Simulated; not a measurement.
C₅H₁₅SSi₂, charge +1, singlet, at a GFN2-xTB geometry (a state made from the parent by changing its charge); the program with PBE0/STO-3G.

Input for the program:
Input:
```yaml
crystal:
  periodic: [false, false, false]
  atoms:
    - {symbol: C, position_ang: [1.85306372, 2.04858704, -0.15188527]}
    - {symbol: Si, position_ang: [1.93452266, 0.18613151, 0.13532431]}
    - {symbol: C, position_ang: [3.64552364, -0.55117050, 0.37981214]}
    - {symbol: S, position_ang: [0.34185091, -1.10584780, 0.18837470]}
    - {symbol: Si, position_ang: [-1.79152000, -0.07961874, -0.13477463]}
    - {symbol: C, position_ang: [-1.57360711, 0.82085730, -1.79214719]}
    - {symbol: C, position_ang: [-2.84966398, -1.64538971, -0.16182313]}
    - {symbol: C, position_ang: [-1.94541281, 1.01935423, 1.40518948]}
    - {symbol: H, position_ang: [0.86941540, 2.46308422, 0.05697821]}
    - {symbol: H, position_ang: [2.57346791, 2.57042461, 0.47629772]}
    - {symbol: H, position_ang: [2.09902086, 2.28861105, -1.18517101]}
    - {symbol: H, position_ang: [4.30855435, -0.28987968, -0.44350969]}
    - {symbol: H, position_ang: [4.10376620, -0.18207332, 1.29601523]}
    - {symbol: H, position_ang: [3.60216298, -1.63676197, 0.44441097]}
    - {symbol: H, position_ang: [-1.17590050, 0.15670398, -2.55583275]}
    - {symbol: H, position_ang: [-0.91455255, 1.68281394, -1.72558414]}
    - {symbol: H, position_ang: [-2.53434163, 1.18049477, -2.14964821]}
    - {symbol: H, position_ang: [-2.74496372, -2.21023455, 0.76210557]}
    - {symbol: H, position_ang: [-3.90357982, -1.41055740, -0.28521230]}
    - {symbol: H, position_ang: [-2.56258832, -2.30447170, -0.97845242]}
    - {symbol: H, position_ang: [-2.94907270, 1.42908609, 1.47516106]}
    - {symbol: H, position_ang: [-1.76610770, 0.45127496, 2.31498732]}
    - {symbol: H, position_ang: [-1.25635316, 1.86044125, 1.40088767]}
basis:
  gaussian:
    orbitals: STO-3G
    symmetry_tolerance_ang: 0.01
hamiltonian:
  xc: pbe0
total_charge: 1
```

Task: Predict the main parts of the log of this run.

Result: 
```
Functional definition: PBE0
860 factors; integrals over basis functions are off by at most 3.5e-5 eV
mean field evaluation 1: about -31633.3843 eV, gradient 3.0e1 eV
mean field evaluation 2: about -31626.5129 eV, gradient 5.2e1 eV
mean field evaluation 4: about -31636.8635 eV, gradient 1.4e0 eV
mean field evaluation 8: about -31636.7669 eV, gradient 3.1e-2 eV
mean field -31636.76691981 eV, -1162.6297401322 hartree, gradient 3.9e-5 eV, S^2 0.000000; 0 other end points of the search recorded, 0 dependent functions left out
reference -31636.76695044 eV, -1162.6297412579 hartree; 44, 44 occupied and 23, 23 virtual orbitals, 860 factors
Total energy: -31636.76695044 eV, -1162.6297412579 hartree
```
